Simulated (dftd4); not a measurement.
H2Al2Cl4, singlet, at a GFN2-xTB geometry (such geometries of metal compounds can be far from the true shape); D4 for bp86 run with dftd4.

Here is a job for dftd4.
```
$ dftd4 mol.xyz --func bp86 --charge 0 --json dftd4.json --noedisp

# file mol.xyz
8

Al     1.33269226     0.01095824     0.00037861
Al    -1.33269226    -0.01095824    -0.00037861
H     -0.00976313     1.18733174     0.00045250
Cl     2.13067641     0.01681745     1.84346011
Cl     2.13171188     0.01823062    -1.84224920
H      0.00976313    -1.18733174    -0.00045250
Cl    -2.13171188    -0.01823062     1.84224920
Cl    -2.13067641    -0.01681745    -1.84346011
```

Problem. What does dftd4 print? Leave out banner, timings and long lists.

Solution. 
```
                    ____  _____ _____     ____  _  _
      -------------|  _ \|  ___|_   _|---|  _ \| || |------------
     |             | | | | |_    | | ___ | | | | || |_           |
     |             | |_| |  _|   | ||___|| |_| |__   _|          |
     |             |____/|_|     |_|     |____/   |_|            |
     |             ===================================           |
     |            E. Caldeweyher, S. Ehlert & S. Grimme          |
     |          Mulliken Center for Theoretical Chemistry        |
     |                    University of Bonn                     |
      -----------------------------------------------------------

Rational (Becke-Johnson) damping: bp86-D4-ATM
---------------------
  s6         1.0000
  s8         3.3550
  s9         1.0000
  a1         0.4365
  a2         4.9241
 alp        16.0000
--------------------

Dispersion energy:      -1.7409011116001E-02 Eh

[Info] JSON dump of results written to 'dftd4.json'
```
